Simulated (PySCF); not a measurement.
Quadrupole couplings in SMILES [O+]#[N]->[Mo-]1234([Cl])(<-[N]#[O+])<-[cH]5[cH]->1[cH]->2[cH-]->3[cH]->45, C5H5ClMoN2O2

Geometry (Å), atoms numbered from 1 in this order:
```xyz
16

Mo   -0.061   -0.077   -0.921
C    -1.289    0.013    1.111
C    -0.245    0.988    1.131
C     0.997    0.303    1.108
C     0.727   -1.100    1.075
C    -0.680   -1.266    1.079
H    -2.359    0.214    1.116
H    -0.380    2.069    1.165
H     1.984    0.765    1.122
H     1.467   -1.898    1.047
H    -1.206   -2.215    0.998
N     1.497    0.088   -1.824
O     2.573    0.287   -2.210
N    -0.772    1.344   -1.784
O    -1.186    2.364   -2.149
Cl   -1.103   -1.912   -1.998
```

Calculated values (PySCF integrals, density fitting): field gradients with picture change, PBE0/pcSseg-1 (x2c-TZVPall-2c with s functions decontracted on Mo), two-component X2C with spin–orbit coupling (screened-nuclear two-electron part), no solvent, Gaussian nuclear model, structure from PBE0-D3(BJ)/def2-SVP.

Quadrupole moments (barn): 95Mo -0.022, 35Cl -0.08165, 17O -0.02558, 14N 0.02044. Density functionals give field gradients at transition metals only roughly, most of all for d10 centres.

(1) Give Vzz, the asymmetry η and eQq/h.

(2) Where would the pure NQR of 35Cl at Cl16 lie?

(3) What do the heavy atoms' gradients become without picture change?

Results:

(1) 
```csv
nucleus,atoms,Vzz (au),η,eQq/h (MHz)
95Mo,Mo1,0.878,0.25,-4.54
35Cl,Cl16,1.821,0.07,-34.9
17O,O13/O15,-1.442,0.40,8.67
14N,N12/N14,0.657,0.39,3.15
```

(2) I = 3/2: ν = ½|eQq/h|(1 + η²/3)^½ = 17 MHz, an estimate for the free molecule; solids mostly lie some per cent lower.

(3) 
```csv
atoms,with picture change,without
Mo1,0.878,0.891
```

Vzz in au. Without picture change the untransformed operator acts on decoupled orbitals, whose amplitude near the nucleus is too large.

The PySCF run behind this (16 atoms in its input) took 8.1 min of wall time on one thread of Intel Xeon 6975P-C, with a peak memory of 2.2 GiB. The host was shared with other jobs.
